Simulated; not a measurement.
Reaction (formal exchange of groups at the Si–Si bond): `F[SiH2][SiH2]S` + `COC(C)(O)F` → `CO[SiH2]S` + `CC(O)(F)[SiH2]F`

Isolated molecules relaxed with PBE0-D4/def2-TZVP; ΔE leaves out vibrations. CCSD(T)/CBS adds triple-zeta CCSD(T) − MP2 to the extrapolated MP2 energy (def2 sets, frozen cores). This one scheme is used for every species. One conformer a species, not always the lowest.

| species | MP2/CBS(def2) energy (Eh) |
| --- | --- |
| `F[SiH2][SiH2]S` | -1078.73196 |
| `COC(C)(O)F` | -368.43174 |
| `CO[SiH2]S` | -803.66702 |
| `CC(O)(F)[SiH2]F` | -643.53592 |

Task: Work out ΔE.

Result: ΔE = (-803.66702) + (-643.53592) − (-1078.73196) − (-368.43174) = -0.03924 Eh = -24.6 kcal/mol. CCSD(T)/CBS gives -22.1 kcal/mol.

Largest T1 diagnostic among the species: 0.012.

Wall-clock times of runs on species here: PBE0-D4/def2-TZVP vibrational analysis (2 runs), 42 s to 2.8 min each. They ran on 2 threads of AMD EPYC 7R13 or Arm Neoverse V1, plus one NVIDIA H100 GPU for one of the runs. Shared hosts and GPUs; development build.
